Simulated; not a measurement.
trans-NiCl2(en)2 (C4H16Cl2N4Ni). Total charge 0; triplet. Geometry r2SCAN-D4/def2-SVP, basis def2-TZVP.

Cartesian coordinates in Å:
```
C 1.0344 2.6884 0.0279
C 2.0991 1.8550 -0.6712
C -0.9807 -2.6293 0.6501
C -2.1529 -1.9140 -0.0067
Cl -0.1876 -0.2085 -2.3771
Cl 0.1878 0.2082 2.3768
N -0.2756 2.0757 -0.2072
N 2.0418 0.4850 -0.1550
N 0.2680 -2.0841 0.1114
N -2.0341 -0.4766 0.2508
Ni 0.0001 0.0000 -0.0001
H -0.5768 2.1827 -1.1803
H -0.9801 2.4702 0.4162
H 1.0949 3.7400 -0.3118
H 1.2058 2.6644 1.1175
H 1.8722 1.7984 -1.7494
H 3.0912 2.3297 -0.5479
H 2.3767 0.4279 0.8113
H 2.5809 -0.1498 -0.7440
H 0.4139 -2.3597 -0.8643
H 1.0668 -2.3764 0.6745
H -1.0793 -3.7226 0.5099
H -0.9800 -2.4161 1.7326
H -2.0981 -2.0468 -1.1006
H -3.1070 -2.3468 0.3500
H -2.2140 -0.2496 1.2333
H -2.6675 0.0548 -0.3466
```

| run | HOMO (eV) | LUMO (eV) |
| --- | --- | --- |
| A | -5.85 | -0.18 |
| B | -7.30 | 1.14 |
| C | -3.90 | -2.14 |
| D | -4.50 | -1.54 |

Single mean-field runs in def2-TZVP are fitted with def2-universal-jkfit.

HOMO and LUMO are taken over both spins.

**Question.** The runs used BHLYP, PBE, PBE0, r2SCAN. Estimate which is which.

**Answer.** A PBE0 (25 % exact exchange); B BHLYP (50 % exact exchange); C PBE (0 % exact exchange); D r2SCAN (0 % exact exchange). Exact exchange lowers occupied and raises empty levels; among semilocal functionals meta-GGAs tend to open the gap a little, and such runs are hard to tell apart. The gap grows from 1.76 eV (PBE) to 8.45 eV (BHLYP).

Time and hardware: 4 timed runs behind this (inputs of 27 atoms) took 8.1 to 13 s of wall time each, on one NVIDIA H100 GPU, with 2 threads of AMD EPYC 7R13. Of these: r2SCAN-D4/def2-TZVP single point, 9.1 s. Launch command: `dft run in.yaml --threads 2 --pin off --events-out ev --progress --plain --max-ram 32768MiB --backend cuda --devices 0, --max-vram 18GiB`. The hosts and some GPUs were shared with other jobs. The program was a development build.
